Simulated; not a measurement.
S8+, configuration [He] 2s2 2p4 (the NIST ground configuration). All-electron calculation, scalar-relativistic Kohn-Sham, r2SCAN, spin-polarised, spherical densities, finite nucleus; open shells are filled with parallel spins first; meta-GGA in the generalised Kohn-Sham scheme; Fermi nuclear charge, rms radius 3.2611 fm. Program: a radial shooting solver on a logarithmic mesh with Libxc functionals.

Unscreened Slater integrals over Kohn-Sham orbitals (eV). They are taken over the spin-up orbitals.

\begin{tabular}{lr}
integral & value \\ \hline
F0(2p,2p) & 61.722 \\
F2(2p,2p) & 29.077 \\
F0(2p,2s) & 57.574 \\
G1(2p,2s) & 33.733 \\
F0(2p,1s) & 84.956 \\
G1(2p,1s) & 13.411 \\
F0(2s,2s) & 54.852 \\
F0(2s,1s) & 77.095 \\
G0(2s,1s) & 6.9092 \\
F0(1s,1s) & 264.59 \\
\end{tabular}

Derived for the open shells (J is the average intra-shell exchange parameter used in DFT+U). 2p: J = F2/5 = 5.815 eV; in LS coupling 1D lies 6 F2/25 = 6.978 eV above 3P.

The run behind this needed 0.06 s (wall time) on one thread (processor not recorded).
